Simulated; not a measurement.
Reactions of C$_{5}$H$_{12}$O$_{2}$Si (`C=CC[SiH](OC)OC`).

Computed with an electronic-structure code on PBE0-D4/def2-TZVP structures; ΔE is electronic, products minus reactants. CBS: MP2 limit from def2 TZ/QZ plus the TZ coupled-cluster correction, frozen cores. This one scheme is used for every species, atoms too. Functionals use def2-TZVPP. B3LYP here is the variant with VWN-RPA as its local correlation; programs differ in this. Open shells (•) are unrestricted, without spin–orbit coupling. Spin–orbit coupling would lower the free atoms: a little for C, O, Si. Bonds to Br are less sure, by a few kJ/mol each and by 10 to 20 or more in all where they break to atoms, as the def2 sets lack core-valence functions. Scalar relativity is left out up to krypton. Each species was taken in one conformer, which may not be the lowest.

```tsv
reaction	CCSD/CBS(def2) (eV)	PBE0-D4 (eV)	B3LYP-D4 (eV)	r2SCAN-D4 (eV)	CCSD(T)/CBS(def2) (eV)
`C=CC[SiH](OC)OC` + ethylene → `C=CCC=C` + `CO[SiH2]OC`	0.35	0.37	0.37	0.39	0.36
`C=CC[SiH](OC)OC` + HCl → `CO[SiH](Cl)OC` + propene	-1.14	-1.10	-1.12	-1.15	-1.12
`C=CC[SiH](OC)OC` + H–F → `C=CCF` + `CO[SiH2]OC`	0.94	0.93	0.84	0.87	0.98
`C=CC[SiH](OC)OC` + `CC(C)Cl` → `CO[SiH](Cl)OC` + `C=CCC(C)C`	-1.22	-1.15	-1.14	-1.17	-1.21
`C=CC[SiH](OC)OC` + H₂ → `CO[SiH2]OC` + propene	-0.22	-0.15	-0.17	-0.12	-0.16
`C=CC[SiH](OC)OC` + HBr → `CO[SiH](Br)OC` + propene	-1.11	-1.06	-1.06	-1.09	-1.09
`C=CC[SiH](OC)OC` + `C#N` → `CO[SiH](C#N)OC` + propene	-0.43	-0.38	-0.42	-0.42	-0.40
`C=CC[SiH](OC)OC` → 5 C• + 12 H• + 2 O• + Si•	82.05	83.27	83.15	83.30	83.18
`C=CC[SiH](OC)OC` + `O=CF` → `CO[SiH](F)OC` + `C=CCC=O`	-1.55	-1.30	-1.38	-1.34	-1.49
`C=CC[SiH](OC)OC` + `C#CC` → `CO[SiH2]OC` + `C=CCC#CC`	0.31	0.30	0.31	0.34	0.33
```

Largest T1 diagnostic: 0.016, for `O=CF`.

Wall times of runs on species here (2 to 20 atoms): PBE0-D4/def2-TZVPP single point (21 runs), 0.05 to 14 s each on 2 to 4 threads, plus one NVIDIA H100 GPU for 6 of the runs; PBE0-D4/def2-TZVP relaxation (21 runs), 0.15 to 85 s each on 2 to 4 threads, plus one NVIDIA H100 GPU for 6 of the runs. They ran on various AMD EPYC, Arm Neoverse and Intel Xeon processors (where recorded). Some hosts and some GPUs were shared, so the times are rough. The program was a development build.
